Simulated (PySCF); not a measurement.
Deuteron quadrupole couplings in `C=C/C=C(\C)C[SiH2]C=C`

Compound: C8H14Si.
Geometry (GFN2-xTB, Å), atoms numbered from 1 in this order:
```xyz
23
C8H14Si angstrom
C      2.7212    0.6967   -2.2478
C      2.0028   -0.2358   -1.6267
C      1.3962   -0.0354   -0.3345
C      0.6649   -0.9150    0.3659
C      0.3424   -2.3028   -0.0974
C      0.0456   -0.5187    1.6634
Si    -1.7856    0.0032    1.4334
C     -1.8390    1.3937    0.1672
C     -2.5685    2.4934    0.2727
H      3.1612    0.5282   -3.2155
H      2.8927    1.6648   -1.8060
H      1.8505   -1.1912   -2.1095
H      1.5619    0.9452    0.0972
H     -0.6615   -2.3289   -0.5239
H      1.0425   -2.6555   -0.8487
H      0.3613   -2.9959    0.7426
H      0.0895   -1.3449    2.3733
H      0.5926    0.3175    2.1006
H     -2.5655   -1.1439    0.9448
H     -2.3184    0.4387    2.7294
H     -1.2186    1.2751   -0.7146
H     -3.2032    2.6724    1.1258
H     -2.5697    3.2661   -0.4818
```

Level: PBE0/pcSseg-1 (PySCF, non-relativistic); Q(2H) = 0.00286 b; rigid geometry, the same for H and D, with no vibrational averaging.

Problem. Rank these positions by the coupling χzz of a deuteron there, largest first.
A. H20 (Si–H hydrogen)
B. H18 (methylene hydrogen)
C. H13 (vinylic hydrogen)
D. H11 (vinylic hydrogen)
E. H12 (vinylic hydrogen)

Solution. D (226 kHz), E (219 kHz), C (215 kHz), B (210 kHz), A (108 kHz).

Problem. What are Vzz, η and χzz (234.96 MHz × Q × Vzz) at all hydrogens?

Solution. 
| atom | bonded to | bond length (Å) | Vzz (au) | η | χzz (kHz) |
| --- | --- | --- | --- | --- | --- |
| H10 | C1 | 1.076 | 0.3396 | 0.06 | 228 |
| H11 | C1 | 1.078 | 0.3363 | 0.06 | 226 |
| H12 | C2 | 1.081 | 0.3263 | 0.06 | 219 |
| H13 | C3 | 1.084 | 0.3197 | 0.10 | 215 |
| H14 | C5 | 1.091 | 0.3086 | 0.02 | 207 |
| H15 | C5 | 1.086 | 0.3179 | 0.03 | 214 |
| H16 | C5 | 1.089 | 0.3111 | 0.03 | 209 |
| H17 | C6 | 1.090 | 0.3136 | 0.05 | 211 |
| H18 | C6 | 1.091 | 0.3120 | 0.04 | 210 |
| H19 | Si7 | 1.471 | 0.1584 | 0.01 | 106 |
| H20 | Si7 | 1.467 | 0.1602 | 0.02 | 108 |
| H21 | C8 | 1.085 | 0.3215 | 0.03 | 216 |
| H22 | C9 | 1.078 | 0.3322 | 0.05 | 223 |
| H23 | C9 | 1.080 | 0.3304 | 0.04 | 222 |

Problem. Average by the element that carries the hydrogen.

Solution. on C: 217 kHz over 12 positions, mean bond length 1.084 Å; on Si: 107 kHz over 2 positions, mean bond length 1.469 Å.

Problem. How does χzz go with the bond length over the 12 C–H bonds?

Solution. A straight-line fit has a slope of -12.9 kHz for each 0.01 Å, with a correlation coefficient of -0.98, over lengths from 1.076 to 1.091 Å. The longer bonds have the smaller couplings here.

Problem. A static deuteron (I = 1) shows a doublet split by (3/2)χ, (3/4)χ(1 + η) and (3/4)χ(1 − η) with the field along z, y and x of the gradient. What are these for H13?

Solution. With |χ| = 214.8 kHz and η = 0.096: 322, 177 and 146 kHz, to first order and without motion.

Isolated species at its GFN2-xTB geometry (one conformer only). GFN2-xTB frequencies show an imaginary mode (59i cm⁻¹), so this geometry is no minimum at that level. GFN2-xTB bond lengths can be off by several hundredths of an ångström, more for odd bonds, and the gradients follow them. With so small a basis the couplings can be 20 % off.

Cost: the PBE0/pcSseg-1 NMR shielding run behind this (23 atoms in its input) took 38 s (wall time) on one thread of Intel Xeon 6975P-C, with a peak memory of 0.96 GiB. The host was shared with other jobs, which can slow a run.
